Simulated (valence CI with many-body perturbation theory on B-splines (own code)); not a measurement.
## Lv CXII in brief

Calculated by relativistic CI+MBPT: three valence electrons over a frozen Dirac-Fock core [He], a basis of 9 s, 9 p, 8 d, 6 f, 3 g, 1 h functions for each j, with the one-electron correlation potential Σ1, the two-electron term Σ2, the three-electron term Σ3, Breit, model QED; selected CI, second order for the rest, scaled by the run's own slope (own B-spline code, finite nucleus).

No measured spectrum was set against this ion. As an estimate, large intervals hold to a few tenths of a per cent, small ones and those within an open d or f shell to about a per cent. The start configuration was taken from a lighter ion of the sequence.

Levels are named by their leading jj configuration (3d3/2^4 stands for four electrons in 3d with j = 3/2), which in mixed levels can hold well under half, so a name can repeat and another be missing.

Rates and lifetimes use the calculated energies. Strong lines usually hold to 10 to 20 %, long lifetimes can be off by a factor of two.

What is the ground level?

(2s^2 2p1/2) J=1/2, composition 100 % 2s²2p ²P°, g = 0.508.

What are the static dipole polarisabilities of the lowest levels?

(2s^2 2p1/2) J=1/2 1.45e-05 bohr³, of which the core gives 1.75e-08.

Name the longest-lived excited levels whose lifetime is computed, and their main decay.

(2s 2p1/2^2) J=1/2 at 450 eV lives 35.7 ps, mostly by E1 to (2s^2 2p1/2) J=1/2; (2s 2p1/2 2p3/2) J=5/2 at 14297 eV lives 1.37 ps, mostly by E2 to (2s 2p1/2^2) J=1/2.

Among levels below 40783 eV, which E1 lines absorb most strongly from the ground level?

to (2s 2p1/2 2p3/2) J=3/2 at 0.08572 nm, f = 0.430; to (2s^2 3d3/2) J=3/2 at 0.03178 nm, f = 0.353; to (2s 2p1/2 2p3/2) J=1/2 at 0.08568 nm, f = 0.220.

What is the ionisation energy?

59182 eV.

Where does the other parity begin?

At (2s 2p1/2^2) J=1/2, 450 eV.

How well does LS coupling describe the low levels?

Among the lowest 20 levels the leading LS term, summed over configurations, holds 73 % on average. For single configurations the figures are 73 % in LS and 99 % in jj coupling. Terms mix most in the J = 3/2 level at 34978 eV, where the leading one holds 37 %.

A run of the calculation behind this needed 17 s on one thread of Arm Neoverse N1. The host was shared with other jobs, which can slow a run.
